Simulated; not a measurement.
Consider the redistribution: `C=[CH][GeH2][SiH3]` + `F[SiH2]C[SiH](F)F` → `F[SiH2][GeH2][SiH3]` + `C=CC[SiH](F)F`.

Gas-phase electronic energies from the program, PBE0-D4/def2-TZVP geometries. CCSD(T)/CBS is the MP2 limit (def2-TZVPP, def2-QZVPP) plus CCSD(T) − MP2 in def2-TZVPP, frozen cores. DFT in def2-TZVPP. For Ge outer-core shells are correlated without core-valence functions, which leaves a few kJ/mol of doubt a bond. Scalar relativity is left out up to krypton. One conformer a species, not always the lowest.

CCSD(T)/CBS gives +21.4 kJ/mol.

(1) Another level gave +14.8 kJ/mol. Which?
A. PBE-D4/def2-TZVPP
B. CCSD(T)/def2-TZVPP
C. r2SCAN-D4/def2-TZVPP
D. B2PLYP/def2-TZVPP

Largest T1 diagnostic among the species: 0.012.

Answers

(1) C. r2SCAN-D4 14.8, PBE-D4 6.0, CCSD(T)/def2-TZVPP 23.5, B2PLYP 19.2 kJ/mol.

From PBE to PBE0 (25 % exact exchange), in def2-TZVPP and without D4, ΔE moves by +3.9 kJ/mol.

CCSD(T)/CBS has its own doubt, a few kJ/mol and more with outer-core shells, so smaller differences from it don't rank the levels.

Wall-clock times of runs on species here (11 to 12 atoms): PBE-D4/def2-TZVPP single point (4 runs), 1.8 to 5.5 s each; PBE0-D4/def2-TZVP vibrational analysis (2 runs), 2.6 to 5.9 min each. They ran on 4 threads of various Arm Neoverse and Intel Xeon processors. The hosts were shared, and the program was a development build.
